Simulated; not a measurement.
The numbers below are computed, except where a source is named.
Species: Po IV. Configuration: [Hg] 6p0.75 6d0.25 (fractional occupations, a model configuration). Code: a radial shooting solver on a logarithmic mesh with Libxc functionals. Model: scalar-relativistic Kohn-Sham, SCAN, spin-polarised, spherical densities, finite nucleus; open shells are filled with parallel spins first (spin-orbit coupling, left out, can overturn this in heavy ions); meta-GGA in the generalised Kohn-Sham scheme; Fermi nuclear charge, rms radius 5.5628 fm.

Local quantities along the radius. ELF = 1/(1 + alpha^2) is the electron localisation function; alpha = (tau - tau_W)/tau_unif compares the Pauli kinetic energy density with that of the uniform gas (summed over spins); s = |grad rho|/(2 (3 pi^2)^(1/3) rho^(4/3)) is the reduced gradient; -r V(r) is the screened charge that the Kohn-Sham potential of spin up presents (atomic units); r v_xc is r times the local exchange-correlation potential of spin up (hartree bohr, multiplicative part alone). tau is taken from the large components.

r (bohr)    ELF    alpha       s  -r V(r)   r v_xc
0.001114  0.999  0.02299  0.8667    83.44  -0.1693
0.001522  0.999  0.02612  0.7583    83.21  -0.2035
0.00208   0.999  0.03112  0.6837    82.90  -0.2469
0.002841  0.998  0.03942  0.6380    82.47  -0.3000
0.003882  0.997  0.05405  0.6183    81.90  -0.3630
0.005303  0.993  0.08202  0.6237    81.14  -0.4346
0.007245  0.980   0.1413  0.6539    80.14  -0.5145
0.009897  0.927   0.2810  0.7032    78.85  -0.6162
0.01352   0.722   0.6207  0.7361    77.22  -0.7399
0.01832   0.408    1.205  0.6469    75.20  -0.8989
0.02503   0.356    1.344  0.3952    72.18  -0.6825
0.0342    0.598   0.8191  0.2800    69.10   -1.114
0.04672   0.743   0.5878  0.3686    64.83   -1.109
0.06383   0.566   0.8758  0.4774    59.14  -0.3893
0.0872    0.350    1.362  0.3219    54.09   -1.097
0.1191    0.613   0.7938  0.2198    47.98   -1.554
0.1628    0.672   0.6984  0.4170    40.96   -1.548
0.2223    0.299    1.532  0.3833    33.55   -1.284
0.3038    0.582   0.8474  0.1625    26.71   -1.800
0.415     0.694   0.6637  0.4060    20.10   -1.857
0.5669    0.355    1.347  0.5614    14.65   -1.534
0.7745    0.494    1.012  0.3474    10.31   -1.268
1.058     0.663   0.7127  0.5274    7.504   -1.482
1.446     0.440    1.128  0.7888    5.687   -1.415
1.975     0.372    1.299   1.058    4.464   -1.024
2.698     0.320    1.456   1.719    3.901  -0.7853
3.686     0.053    4.246   3.079    3.489  -0.4661
5.035     0.006    13.07   5.809    3.317  -0.3139
6.879     0.000    52.15   16.77    3.145  -0.1452

On this mesh the ELF has minima near r = 0.022, 0.087, 0.22, 0.66 bohr, which separate the shells, and maxima near 0.047 (0.74), 0.14 (0.71), 0.36 (0.71), 1.1 (0.66), 2.3 (0.38).

Run time: the run behind this took 0.26 s on one thread of Arm Neoverse V2. The host was shared with other jobs.
